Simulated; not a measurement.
Values are calculated unless marked as measured or tabulated.
Te, configuration [Kr] 4d10 5s2 5p4.

Code: a radial shooting solver on a logarithmic mesh with Libxc functionals. Model: scalar-relativistic Kohn-Sham, PBEsol, spin-polarised, spherical densities, finite nucleus; open shells are filled with parallel spins first (spin-orbit coupling, left out, can overturn this in heavy ions); Fermi nuclear charge, rms radius 4.7423 fm.

Energy parts (eV):
total: -184803.405
kinetic: 193600.751
electron-nucleus: -447125.435
Hartree: 73418.503
exchange-correlation: -4697.223

Orbitals (lengths in bohr, moments of r in powers of bohr; <r^-3> diverges for s and p1/2; r(max) is where P^2 peaks):
orbital  occ.  eigenvalue (eV)   r(max)  <r^-3>
1s up       1        -31610.81  0.01794       -
1s down     1        -31610.75  0.01794       -
2s up       1        -4847.776   0.1014       -
2s down     1        -4847.752   0.1014       -
2p up       3        -4352.746  0.08124    5392
2p down     3        -4352.704  0.08124    5392
3s up       1        -964.4102   0.2928       -
3s down     1        -964.3649   0.2928       -
3p up       3        -803.4850   0.2864    1020
3p down     3        -803.4340   0.2864    1020
3d up       5        -559.9176   0.2378   140.5
3d down     5        -559.8695   0.2378   140.5
4s up       1        -164.0853   0.7009       -
4s down     1        -163.9834   0.7009       -
4p up       3        -114.1880   0.7379   194.6
4p down     3        -114.0797   0.7380   194.7
4d up       5         -41.5869   0.8112   19.53
4d down     5         -41.3912   0.8110   19.62
5s up       1         -15.6363    1.798       -
5s down     1         -14.4256    1.783       -
5p up       3          -6.4698    2.170   16.04
5p down     1          -5.2203    2.163   15.84

The highest occupied level is 5p down at -5.220 eV. Spin moment in Bohr magnetons: 2. Summed over all electrons, <r^2> = 61.70 bohr^2, which gives a Langevin (diamagnetic) susceptibility term of -48.9 x 10^-6 cm^3/mol. The electron density at the nucleus is 2.347e+05 e/bohr^3 (large components only).

The run behind this needed 0.3 s on one thread (processor not recorded).
